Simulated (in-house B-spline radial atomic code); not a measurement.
Orbital energies and mean radii along the 63-electron series, configuration [Kr] 4d10 4f14 5s2 5p1. The effective charge is n√(-2ε), a non-relativistic measure. Computed with an all-electron radial atomic-structure program (B-spline basis): Dirac-Hartree-Fock, average of the configuration, finite nuclei.

For ions that NIST doesn't list, the configuration is carried over from the isoelectronic series.

```
  ion    Z  energy of 4d3/2 (Eh)  mean radius of 4d3/2 (bohr)  energy of 5p3/2 (Eh)  mean radius of 5p3/2 (bohr)  effective charge of 4d3/2
Rf41+  104               -97.203                       0.2832               -56.776                      0.54553                     55.772
Db42+  105               -100.95                      0.27898               -59.089                      0.53649                     56.837
Sg43+  106                     ?                            ?                     ?                            ?                          ?
Bh44+  107               -108.66                      0.27088               -63.851                      0.51925                     58.967
Hs45+  108               -112.62                      0.26699               -66.299                      0.51103                     60.032
Mt46+  109                     ?                            ?                     ?                            ?                          ?
Ds47+  110               -120.75                      0.25951               -71.331                      0.49532                     62.161
Rg48+  111               -124.92                      0.25591               -73.914                      0.48782                     63.226
Cn49+  112               -129.17                       0.2524               -76.543                      0.48053                     64.292
Fl51+  114                     ?                            ?                     ?                            ?                          ?
Mc52+  115               -142.33                      0.24237               -84.704                      0.45987                     67.488
Lv53+  116               -146.87                      0.23919               -87.515                      0.45336                     68.554
Ts54+  117               -151.47                      0.23608               -90.373                      0.44702                     69.621
Og55+  118               -156.15                      0.23304               -93.276                      0.44085                     70.687
```

Problem. Fill in the row of Sg43+.

Solution. energy of 4d3/2 (Eh): -104.77; mean radius of 4d3/2 (bohr): 0.27488; energy of 5p3/2 (Eh): -61.448; mean radius of 5p3/2 (bohr): 0.52773; effective charge of 4d3/2: 57.902.

Problem. Fill in the row of Mt46+.

Solution. energy of 4d3/2 (Eh): -116.65; mean radius of 4d3/2 (bohr): 0.2632; energy of 5p3/2 (Eh): -68.792; mean radius of 5p3/2 (bohr): 0.50306; effective charge of 4d3/2: 61.096.

Problem. Fill in the row of Fl51+.

Solution. energy of 4d3/2 (Eh): -137.87; mean radius of 4d3/2 (bohr): 0.24563; energy of 5p3/2 (Eh): -81.938; mean radius of 5p3/2 (bohr): 0.46657; effective charge of 4d3/2: 66.423.

Problem. How does the screening of 4d3/2 change?

Solution. Z less the effective charge goes from 48.23 at Z = 104 to 47.31 at Z = 118.

Cost: 14 timed runs behind this took 0.63 to 1.7 s of wall time each (median 1 s), on one thread (processor not recorded).
